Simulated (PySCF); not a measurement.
# ²⁹Si chemical shifts

Theoretical values (PySCF 2.14): shieldings: GIAO PBE0/pcSseg-1, coordinates at the PBE0-D3(BJ)/def2-SVP level. Non-relativistic, one computed conformer, isolated molecule, fast rotation and ring inversion assumed for equivalent nuclei.

Shieldings were converted by a linear fit to measured shifts: ²⁹Si: δ = 280.36 − 0.835σ (rms 9.7 ppm, 85 shifts, 23.7 ppm with the 5 outliers that the fit left out vs TMS, solution or neat liquid). A few per cent of atoms miss by over 2 rms, more outside the fitted compound classes.

Question: Give the ²⁹Si shifts of `C[N+](C)(C)[AlH2-][O][SiH3]`.

Answer: 
| compound | environment | δ (ppm) |
| --- | --- | --- |
| C[N+](C)(C)[AlH2-][O][SiH3] | silicon bonded to O, 3 H | -53.9 |

Question: Match the shifts -28.9, -48.2, -57.9 ppm to `[SiH3]O[C@@H]1CCOBO1`, `CC[C@H](C)S[SiH2]C`, `[SiH3]N([SiH3])[C@@H]1C[CH2][AlH][CH2]1`.

Answer: -28.9: CC[C@H](C)S[SiH2]C (silicon bonded to C, S, 2 H); -48.2: [SiH3]O[C@@H]1CCOBO1 (silicon bonded to O, 3 H); -57.9: [SiH3]N([SiH3])[C@@H]1C[CH2][AlH][CH2]1 (silicon bonded to N, 3 H).

Timing: 4 timed runs behind this (PBE0/pcSseg-1 NMR shielding; inputs of 17 to 22 atoms) took 30 s to 2 min of wall time each, on one thread of various Arm Neoverse and Intel Xeon processors. The hosts were shared with other jobs, which can slow a run.
